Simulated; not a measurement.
Values are calculated unless marked as measured or tabulated.
Ionisation of neutral francium, [Rn] 7s1, to [Rn] as the strength of local exchange is varied. Level of theory: scalar-relativistic Kohn-Sham, Slater X-alpha exchange (alpha = 2/3 is LDA exchange), no correlation, spin-polarised, spherical densities, point nucleus; open shells are filled with parallel spins first (spin-orbit coupling, left out, can overturn this in heavy ions) (a radial shooting solver on a logarithmic mesh with Libxc functionals).

alpha  E(Fr) (hartree)  exchange (hartree)  IE (eV)  -e of the level emptied (eV)  <r> of it (bohr)
0.556      -24169.1303           -337.8248    3.346                    1.646 (7s)             5.920
0.667      -24237.1430           -406.4160    3.762                    2.045 (7s)             5.605
0.685      -24248.1903           -417.5749    3.832                    2.113 (7s)             5.558
0.776      -24304.1178           -474.1424    4.194                    2.470 (7s)             5.337
0.887      -24372.5122           -543.4888    4.656                    2.935 (7s)             5.097

NIST Atomic Spectra Database: 4.073 eV (measured). The Delta-SCF value meets it near alpha = 0.75.

Cost: 10 timed runs behind this took 0.39 to 0.46 s of wall time each (median 0.41 s), on one thread (processor not recorded).
